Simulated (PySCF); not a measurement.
Isomers of C3H9FN2Si2, mass 148.029 u with the commonest isotopes. Theory: CAM-B3LYP/def2-SVPD in PySCF (dipole) on a GFN2-xTB geometry, gas phase. One conformer each, none proved a minimum here; rigid rotors.

**Question.** Order these by dipole moment, largest first.
A. `[CH2:1]=[C:2]([F:3])[CH2:4][N:5]1[SiH2:6][NH:7][SiH2:8]1` with C1–C2–C4–N5 -100°, C2–C4–N5–Si6 -78°
B. `[H]/[N:1]=[CH:2]\[CH:3]=[CH:4]/[N:5]([SiH3:6])[SiH2:7][F:8]` with N1–C2–C3–C4 -177°, C3–C4–N5–Si6 29°, C4–N5–Si7–F8 7°
C. `[N:1]#[C:2][SiH2:3][CH2:4][C@@H:5]([F:6])[SiH2:7][NH2:8]` with C2–Si3–C4–C5 64°, Si3–C4–C5–F6 55°, C4–C5–Si7–N8 -59°, C5–Si7–N8–H -45° and 177°

**Answer.** C (4.71 D), B (3.19 D), A (1.37 D).

**Question.** Order these by out-of-plane moment Σ m c² = (Ia + Ib − Ic)/2, smallest first.
A. `[CH2:1]=[C:2]([F:3])[CH2:4][N:5]1[SiH2:6][NH:7][SiH2:8]1` with C1–C2–C4–N5 -100°, C2–C4–N5–Si6 -78°
B. `[N:1]#[C:2][SiH2:3][CH2:4][C@@H:5]([F:6])[SiH2:7][NH2:8]` with C2–Si3–C4–C5 64°, Si3–C4–C5–F6 55°, C4–C5–Si7–N8 -59°, C5–Si7–N8–H -45° and 177°
C. `[H]/[N:1]=[CH:2]\[CH:3]=[CH:4]/[N:5]([SiH3:6])[SiH2:7][F:8]` with N1–C2–C3–C4 -177°, C3–C4–N5–Si6 29°, C4–N5–Si7–F8 7°

**Answer.** C (18.58 u·Å²), A (46.12 u·Å²), B (63.76 u·Å²).

**Question.** Order these by rotational constant B, largest first.
A. `[H]/[N:1]=[CH:2]\[CH:3]=[CH:4]/[N:5]([SiH3:6])[SiH2:7][F:8]` with N1–C2–C3–C4 -177°, C3–C4–N5–Si6 29°, C4–N5–Si7–F8 7°
B. `[CH2:1]=[C:2]([F:3])[CH2:4][N:5]1[SiH2:6][NH:7][SiH2:8]1` with C1–C2–C4–N5 -100°, C2–C4–N5–Si6 -78°
C. `[N:1]#[C:2][SiH2:3][CH2:4][C@@H:5]([F:6])[SiH2:7][NH2:8]` with C2–Si3–C4–C5 64°, Si3–C4–C5–F6 55°, C4–C5–Si7–N8 -59°, C5–Si7–N8–H -45° and 177°

**Answer.** B (1027 MHz), A (803.0 MHz), C (645.7 MHz).

| SMILES | point group | Ia (u·Å²) | Ib (u·Å²) | Ic (u·Å²) | κ | μa (D) | μb (D) | μc (D) |
| --- | --- | --- | --- | --- | --- | --- | --- | --- |
| N#C[SiH2]C[C@@H](F)[SiH2]N | C1 | 180.82 | 782.64 | 835.94 | -0.96 | 3.67 | 2.71 | 1.18 |
| C=C(F)CN1[SiH2]N[SiH2]1 | C1 | 206.61 | 492.15 | 606.53 | -0.76 | 0.75 | 1.12 | 0.24 |
| [H]/N=C\C=C/N([SiH3])[SiH2]F | C1 | 214.90 | 629.34 | 807.09 | -0.80 | 2.73 | 1.19 | 1.14 |

Cost: 3 timed runs behind this (TDDFT CAM-B3LYP/def2-SVPD; inputs of 17 atoms) needed 71 s to 3.6 min of wall time each, on one thread of AMD EPYC or Arm Neoverse N1 (where recorded). Some hosts were shared with other jobs, which can slow a run.
